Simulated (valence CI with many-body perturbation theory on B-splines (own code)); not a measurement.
# Sg74+: calculated level list

Level of theory: valence CI with perturbative core correlation (CI+MBPT): four valence electrons over a frozen Dirac-Fock core [Ar] 3d10, radial functions for each j: 9 s, 9 p, 8 d, 6 f, 3 g, 1 h, with the one-electron correlation potential Σ1, the two-electron term Σ2, the three-electron term Σ3, Breit, model QED; selected CI, second order for the rest, scaled by the run's own slope (own B-spline code, finite nucleus).

No measured spectrum was set against this ion. As an estimate, large intervals hold to a few tenths of a per cent, small ones and those within an open d or f shell to about a per cent.

Levels 1 to 33 of 33, with energies above the lowest level, (4s^2 4p1/2^2) J=0. "Leading %" is the weight of the configuration and term that name the level; weights of strongly mixed levels are sums over their largest components and can fall short, so below about 35 % the name and the second component can differ from the true leading terms, or belong to a minority configuration. In the jj column 3d3/2^4 stands for four electrons in 3d with j = 3/2. Lifetimes count E1, E2, E3, M1 and M2 decay at the calculated energies, and are blank where another channel may lead or the interval is too uncertain; long ones can be off by a factor of two.

```
No.  Configuration  Term  J  E (× 10³ cm⁻¹)  Leading %    Second component                Leading jj  Lifetime
  1        4s2 4p2    3P  0            0.00         67     32 % 4s2 4p2 1S      4s^2 4p1/2^2 (100 %)          
  2        4s2 4p2    3P  1          5506.7        100                      4s^2 4p1/2 4p3/2 (100 %)    563 ps
  3        4s2 4p2    1D  2          5560.1         66     34 % 4s2 4p2 3P  4s^2 4p1/2 4p3/2 (100 %)   2.81 ns
  4         4s 4p3   3P°  2          7057.3         49     24 % 4s 4p3 5S°   4s 4p1/2^2 4p3/2 (99 %)   12.1 ps
  5         4s 4p3   1P°  1          7242.9         30     28 % 4s 4p3 3D°   4s 4p1/2^2 4p3/2 (94 %)    102 fs
  6      4s2 4p 4d   3F°  2          7693.2         75  20 % 4s2 4p 4d 1D°  4s^2 4p1/2 4d3/2 (100 %)   16.1 ps
  7      4s2 4p 4d   3D°  1          7958.1         48  30 % 4s2 4p 4d 1P°   4s^2 4p1/2 4d3/2 (94 %)   30.7 fs
  8      4s2 4p 4d   3P°  2          8876.0         47  35 % 4s2 4p 4d 3D°   4s^2 4p1/2 4d5/2 (99 %)    539 fs
  9      4s2 4p 4d   3F°  3          8893.9         48  30 % 4s2 4p 4d 1F°  4s^2 4p1/2 4d5/2 (100 %)    663 fs
 10      4s 4p2 4d    3D  1          9261.1         48   34 % 4s 4p2 4d 5F  4s 4p1/2^2 4d3/2 (100 %)   5.63 ps
 11      4s 4p2 4d    3D  2          9317.8         30   15 % 4s 4p2 4d 5F   4s 4p1/2^2 4d3/2 (99 %)   5.50 ps
 12      4s 4p2 4d    3D  3           10409         38   17 % 4s 4p2 4d 5D   4s 4p1/2^2 4d5/2 (98 %)    654 fs
 13      4s 4p2 4d    3D  2           10517         26   24 % 4s 4p2 4d 3F   4s 4p1/2^2 4d5/2 (99 %)    603 fs
 14        4s2 4p2    3P  2           11103         62     32 % 4s2 4p2 1D       4s^2 4p3/2^2 (94 %)   23.1 ps
 15      4s2 4p 4f    3G  3           11187         73   19 % 4s2 4p 4f 1F  4s^2 4p1/2 4f5/2 (100 %)    838 fs
 16        4s2 4p2    1S  0           11235         67     32 % 4s2 4p2 3P       4s^2 4p3/2^2 (99 %)    123 ps
 17      4s2 4p 4f    3F  2           11288         43   30 % 4s2 4p 4f 1D   4s^2 4p1/2 4f5/2 (93 %)    891 fs
 18      4s2 4p 4f    3D  3           11576         53   30 % 4s2 4p 4f 3F   4s^2 4p1/2 4f7/2 (98 %)   1.37 ps
 19      4s2 4p 4f    3G  4           11581         42   32 % 4s2 4p 4f 1G  4s^2 4p1/2 4f7/2 (100 %)   1.75 ps
 20         4s 4p3   3D°  2           12490         50     47 % 4s 4p3 5S°   4s 4p1/2 4p3/2^2 (98 %)    252 fs
 21         4s 4p3   3D°  3           12609         93                       4s 4p1/2 4p3/2^2 (93 %)    314 fs
 22         4s 4p3   3P°  0           12687         95   5 % 4s2 4p 4d 3P°   4s 4p1/2 4p3/2^2 (95 %)    135 fs
 23      4s 4p2 4f   3F°  2           12745         32  24 % 4s 4p2 4f 5G°   4s 4p1/2^2 4f5/2 (79 %)    202 fs
 24      4s 4p2 4f   3F°  3           12794         27  14 % 4s 4p2 4f 3G°   4s 4p1/2^2 4f5/2 (94 %)    706 fs
 25         4s 4p3   3P°  1           12801         38     22 % 4s 4p3 3S°   4s 4p1/2 4p3/2^2 (95 %)   76.2 fs
 26         4s 4p3   1D°  2           12827         55     12 % 4s 4p3 3D°   4s 4p1/2 4p3/2^2 (72 %)   72.3 fs
 27         4s 4p3   3S°  1           12832         32     28 % 4s 4p3 3P°   4s 4p1/2 4p3/2^2 (99 %)   46.1 fs
 28      4s 4p2 4f   3F°  4           13122         40  17 % 4s 4p2 4f 5D°  4s 4p1/2^2 4f7/2 (100 %)   1.56 ps
 29      4s 4p2 4f   3F°  3           13175         25  23 % 4s 4p2 4f 3G°   4s 4p1/2^2 4f7/2 (99 %)   1.37 ps
 30      4s2 4p 4d   3D°  2           13424         49  20 % 4s2 4p 4d 1D°   4s^2 4p3/2 4d3/2 (91 %)   34.3 fs
 31      4s2 4p 4d   3F°  3           13439         50  38 % 4s2 4p 4d 1F°   4s^2 4p3/2 4d3/2 (98 %)   53.5 fs
 32      4s2 4p 4d   3P°  0           13449         95      5 % 4s 4p3 3P°   4s^2 4p3/2 4d3/2 (95 %)   43.3 fs
 33      4s2 4p 4d   3P°  1           13451         53  37 % 4s2 4p 4d 3D°   4s^2 4p3/2 4d3/2 (95 %)   40.9 fs
```

The ionisation energy to 4s2 4p 2P°_1/2 of the next ion comes out as 6464 eV (NIST: 6460 ± 90 eV (theoretical)). All 33 levels together are meant to be complete up to 13977 × 10³ cm⁻¹.

Cost: the calculation behind this took 40 s of wall time on one thread of Arm Neoverse V2. The host was shared with other jobs.
